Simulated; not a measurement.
Reactions of C2H7InOS (`CS[CH](O)[InH2]`).

Gas-phase electronic energies from the program, PBE0-D4/def2-TZVP geometries. CCSD(T)/CBS adds triple-zeta CCSD(T) − MP2 to the extrapolated MP2 energy (def2 sets, frozen cores). This one scheme is used for every species. Functionals use def2-TZVPP. def2 core potentials past Kr. For In outer-core shells are correlated without core-valence functions, which leaves a few kJ/mol of doubt a bond. Each species was taken in one conformer, which may not be the lowest. Close contacts that the SMILES don't draw, and that count in the energies: In···S 2.82 Å in `CS[CH](O)[InH2]`; In···N 2.39 Å in `N[SiH2][NH][InH2]`.

```json
{"reaction": "`CS[CH](O)[InH2]` + SiH₄ → `[InH3]` + `CSC(O)[SiH3]`", "B2PLYP (kJ/mol)": "3", "CCSD(T)/CBS(def2) (kJ/mol)": "10"}
{"reaction": "`CS[CH](O)[InH2]` + `CC(F)[SiH3]` → `C[CH](F)[InH2]` + `CSC(O)[SiH3]`", "B2PLYP (kJ/mol)": "18", "CCSD(T)/CBS(def2) (kJ/mol)": "24"}
{"reaction": "`CS[CH](O)[InH2]` + `C=C(O)F` → `C=[C](F)[InH2]` + `CSC(O)O`", "B2PLYP (kJ/mol)": "-7", "CCSD(T)/CBS(def2) (kJ/mol)": "-2"}
{"reaction": "`CS[CH](O)[InH2]` + `CCNC` → `CC[N](C)[InH2]` + `CSCO`", "B2PLYP (kJ/mol)": "-52", "CCSD(T)/CBS(def2) (kJ/mol)": "-52"}
{"reaction": "`CS[CH](O)[InH2]` + `O=CO` → `O=[CH][InH2]` + `CSC(O)O`", "B2PLYP (kJ/mol)": "88", "CCSD(T)/CBS(def2) (kJ/mol)": "94"}
{"reaction": "`CS[CH](O)[InH2]` + `O[SiH3]` → `[SiH3][InH2]` + `CSC(O)O`", "B2PLYP (kJ/mol)": "77", "CCSD(T)/CBS(def2) (kJ/mol)": "87"}
{"reaction": "`CS[CH](O)[InH2]` + `N[SiH2]N` → `N[SiH2][NH][InH2]` + `CSCO`", "B2PLYP (kJ/mol)": "-83", "CCSD(T)/CBS(def2) (kJ/mol)": "-88"}
{"reaction": "`CS[CH](O)[InH2]` + `O[SiH3]` → `[SiH3][O][InH2]` + `CSCO`", "B2PLYP (kJ/mol)": "-100", "CCSD(T)/CBS(def2) (kJ/mol)": "-91"}
```

Largest T1 diagnostic: 0.017, for `O=[CH][InH2]`.

Wall times of runs on species here (4 to 15 atoms): PBE0-D4/def2-TZVPP single point (19 runs), 0.45 to 5.5 s each on 2 to 8 threads, plus one NVIDIA H100 GPU for one of the runs; CCSD(T)/def2-TZVPP single point (19 runs), 1 s to 13 min each on 2 to 8 threads, plus one NVIDIA H100 GPU for 2 of the runs. They ran on various AMD EPYC and Arm Neoverse processors (where recorded). Some hosts and some GPUs were shared, so the times are rough. The program was a development build.
